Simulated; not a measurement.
PBE against PBE0 for Ge2H4O2, multiplicity 1. Each level is taken at its own relaxed geometries (where no basis is named, def2-TZVP; DFT functionals carry a dispersion term only where D3 is named).

The structure compared is the lowest at PBE0 among those that both levels reach and that pass the checks made (modes over 15 cm⁻¹, clear bonding, no singlet with degenerate open orbitals and, where defined, T1 under 0.022 for singlets or 0.03 for open shells and <S²> within 0.1 of the pure value). Its geometry at PBE0:

```xyz
8

Ge     1.5037    -1.0990    -0.9573
O     -0.2495    -0.9884    -0.8092
Ge    -1.2633     0.1333     0.1506
O      1.8712     0.2659     0.1601
H     -2.7077    -0.2945    -0.1548
H     -0.9491    -0.0385     1.6441
H     -1.0131     1.5764    -0.3118
H      2.8078     0.4449     0.2782
```
Charge 0, spin multiplicity 1.

```tsv
quantity	PBE	PBE0	PBE − PBE0
[O]=[GeH][GeH2][OH] (Cs) above [OH][Ge][O][GeH3] (Cs) (kcal/mol)	42.5	46.5	-4.0
[O]=[GeH][O][GeH3] (Cs) above [OH][Ge][O][GeH3] (Cs) (kcal/mol)	37.1	39.8	-2.7
[OH]/[GeH]=[GeH]/[OH] (C1) above [OH][Ge][O][GeH3] (Cs) (kcal/mol)	27.1	31.6	-4.5
[OH][GeH2][O][GeH] (C1) above [OH][Ge][O][GeH3] (Cs) (kcal/mol)	20.3	19.0	+1.3
mean Ge–H bond (Å)	1.547	1.536	+0.011
mean O–Ge bond (Å)	1.812	1.785	+0.027
mean O–H bond (Å)	0.973	0.961	+0.012
highest mode (cm⁻¹)	3712	3884	-172
harmonic zero-point energy (kcal/mol)	24.80	25.88	-1.08
```

Energy differences are electronic, without zero-point terms. The ab initio and DFT runs are restricted. Only some starts were tried; other isomers or loose complexes may lie lower. Modes are matched by rank, not by symmetry. 

PBE0 is itself an approximate functional, so these are differences between two approximations. Differences are taken before rounding.
Bonds are judged by distance (1.2 times the sum of covalent radii, 1.32 for bridging hydrogen, 1.5 where pieces are held stiffly; atoms across a flat four-ring of two O, N, S or halogen bridges, and doubly bridged s-block atoms, are not joined).
